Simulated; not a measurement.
Effect of the nuclear size on neutral fermium, [Rn] 5f12 7s2. Calculated with a radial shooting solver on a logarithmic mesh with Libxc functionals: Dirac Kohn-Sham, relativistic LDA (MacDonald-Vosko exchange, VWN5 correlation), spin-unpolarised, spherical densities, finite nucleus; open shells fill j = l - 1/2 first; Fermi nuclear charge, rms radius 5.89 fm. The rms radius is varied about that value; shifts are against it.

rms radius (fm)  total energy shift (eV)  density at nucleus (e/bohr^3)  1s1/2 shift (meV)  2s1/2 shift (meV)  5p1/2 shift (meV)  6s1/2 shift (meV)  6p1/2 shift (meV)  7s1/2 shift (meV)  7p1/2 (empty) shift (meV)
4.7729                              -276                       1.38e+07            -103000             -19000              -29.2              -64.4             -0.278              -2.77                       1.84
5.4144                              -119                      1.264e+07             -44500              -8190              -12.7              -27.8             -0.128              -1.20                      0.794
5.8852                                 0                      1.194e+07              0.000              0.000              0.000              0.000              0.000              0.000                      0.000
6.1912                              78.9                      1.153e+07              29500               5430               8.43               18.4              0.091              0.793                     -0.526
7.3094                               377                      1.027e+07             141000              25900               40.6               87.9              0.475               3.79                      -2.51

Slopes of the eigenvalues against <r^2> in GHz/fm^2, as finite differences over the two radii next to the reference (eigenvalue slopes, not the field-shift constants of lines): 1s1/2 1980000, 2s1/2 365000, 5p1/2 566, 6s1/2 1240, 6p1/2 5.85, 7s1/2 53.3, 7p1/2 (empty) -35.4.

Timing: 5 timed runs behind this took 0.31 to 0.32 s of wall time each (median 0.31 s), on one thread (processor not recorded).
